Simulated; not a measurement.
Molecule: BF₂, net charge -1, singlet state. SMILES: F[B-]F
Geometry: optimised at B3LYP-D3(BJ)/def2-TZVP.

Parts of the frozen-core correlation energy in STO-3G (hartree). Frozen orbitals: 3; correlated occupied orbitals by spin: 9 and 9; virtual: 3 and 3.

In the largest basis the Hartree-Fock reference is not the lowest determinant (it is unstable), so HF and MP2 rows are strained. 

```csv
term,value
reference (HF),-220.23754
MP2 opposite-spin,(withheld)
MP2 same-spin,(withheld)
CCSD correlation,-0.07391
(T),(withheld)
FCI minus CCSD(T),-0.00059
T1 diagnostic,0.014
largest doubles amplitude,0.134
```

Problem. What belongs in the gaps?

Solution. 
- MP2 opposite-spin, value: -0.04721
- MP2 same-spin, value: -0.01150
- (T), value: -0.00483
